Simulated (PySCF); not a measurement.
Someone meant to run B3LYP/6-31+G*, IEF-PCM(water) (PySCF) on HO, charge -1, singlet, geometry from GFN2-xTB (a state made from the parent by changing its charge).

The PySCF input:
```python
from pyscf import gto, scf, dft, solvent

mol = gto.M(
    atom='''
O    -0.00000000   -0.00000000   -0.10875400
H     0.00000000    0.00000000    0.87003197
''',
    basis='6-31+g*',
    charge=-1,
    verbose=4,
)

mf = dft.RKS(mol)
mf.xc = 'b3lyp'
mf.PCM()
mf.kernel()
```

What the program printed (banner, timings and long lists left out):

```
PySCF version 2.14.0

[INPUT] verbose = 4
[INPUT] num. atoms = 2
[INPUT] num. electrons = 10
[INPUT] charge = -1
[INPUT] spin (= nelec alpha-beta = 2S) = 0
[INPUT] symmetry False subgroup None
[INPUT] Mole.unit = angstrom
[INPUT] Symbol           X                Y                Z      unit          X                Y                Z       unit  Magmom
[INPUT]  1 O      0.000000000000   0.000000000000  -0.108754000000 AA    0.000000000000   0.000000000000  -0.205515274951 Bohr   0.0
[INPUT]  2 H      0.000000000000   0.000000000000   0.870031970000 AA    0.000000000000   0.000000000000   1.644122142916 Bohr   0.0

nuclear repulsion = 4.32517201626828
number of shells = 10
number of NR pGTOs = 35
number of NR cGTOs = 20
basis = 6-31+g*
ecp = {}

******** <class 'pyscf.dft.rks.RKS'> ********
method = RKS
initial guess = minao
damping factor = 0
level_shift factor = 0
DIIS = <class 'pyscf.scf.diis.CDIIS'>
diis_start_cycle = 1
diis_space = 8
diis_damp = 0
SCF conv_tol = 1e-09
SCF conv_tol_grad = None
SCF max_cycles = 50
direct_scf = True
direct_scf_tol = 1e-13
XC library pyscf.dft.libxc version 7.1.2
    S. Lehtola, C. Steigemann, M. J. T. Oliveira, and M. A. L. Marques,  SoftwareX 7, 1–5 (2018)
XC functionals = b3lyp
    P. J. Stephens, F. J. Devlin, C. F. Chabalowski, and M. J. Frisch,  J. Phys. Chem. 98, 11623 (1994)
radial grids:
    Treutler-Ahlrichs [JCP 102, 346 (1995); DOI:10.1063/1.469408] (M4) radial grids

becke partition: Becke, JCP 88, 2547 (1988); DOI:10.1063/1.454033
pruning grids: <function nwchem_prune>
grids dens level: 3
symmetrized grids: False
atomic radii adjust function: <function treutler_atomic_radii_adjust>
small_rho_cutoff = 0
Set gradient conv threshold to 3.16228e-05
Initial guess from minao.
tot grids = 23896
init E= -75.6163500252509
  HOMO = -0.385723711367707  LUMO = 0.0293369591083956  gap/eV = 11.29438
cycle= 1 E= -75.5672796395067  delta_E= 0.0491  |g|= 0.993  |ddm|= 0.984
  HOMO = 0.284332466906366  LUMO = 0.371044629982951  gap/eV = 2.35956
cycle= 2 E= -73.9063155182813  delta_E= 1.66  |g|= 2.65  |ddm|= 2.88
  HOMO = 0.0205851813856868  LUMO = 0.287467468039423  gap/eV = 7.26224
cycle= 3 E= -75.79158366455  delta_E= -1.89  |g|= 0.107  |ddm|= 2.33
  HOMO = 0.052773274762176  LUMO = 0.30907939949187  gap/eV = 6.97444
cycle= 4 E= -75.7952689971927  delta_E= -0.00369  |g|= 0.0199  |ddm|= 0.14
  HOMO = 0.0498653109273158  LUMO = 0.305952154557823  gap/eV = 6.96848
cycle= 5 E= -75.7953541137284  delta_E= -8.51e-05  |g|= 0.00257  |ddm|= 0.021
  HOMO = 0.0487578737658487  LUMO = 0.305430258360663  gap/eV = 6.98441
cycle= 6 E= -75.795355304699  delta_E= -1.19e-06  |g|= 0.000727  |ddm|= 0.00143
  HOMO = 0.0486573252099952  LUMO = 0.305397480367879  gap/eV = 6.98626
cycle= 7 E= -75.7953554063656  delta_E= -1.02e-07  |g|= 0.00016  |ddm|= 0.000377
  HOMO = 0.0486336081007398  LUMO = 0.305388919248229  gap/eV = 6.98667
cycle= 8 E= -75.795355411571  delta_E= -5.21e-09  |g|= 5.09e-06  |ddm|= 0.0001
  HOMO = 0.0486323248113858  LUMO = 0.30538868585074  gap/eV = 6.98670
cycle= 9 E= -75.7953554115763  delta_E= -5.26e-12  |g|= 1.03e-06  |ddm|= 4.56e-06
  HOMO = 0.0486327570744776  LUMO = 0.305388793444241  gap/eV = 6.98669
Extra cycle  E= -75.7953554115752  delta_E= 1.02e-12  |g|= 2.37e-06  |ddm|= 2.21e-06
converged SCF energy = -75.7953554115752
```

**Question.** What went wrong, and how is it mended?

**Answer.** mf.PCM() returns a new object, which wasn't kept. The run ends without an error, but with the wrong result: -75.79536 Eh against -75.93381 Eh for the correct input (86.9 kcal/mol). Mend: mf = mf.PCM().
```diff
 mf.xc = 'b3lyp'
-mf.PCM()
+mf = mf.PCM()
+mf.with_solvent.method = 'IEF-PCM'
+mf.with_solvent.eps = 78.3553
 mf.kernel()
```
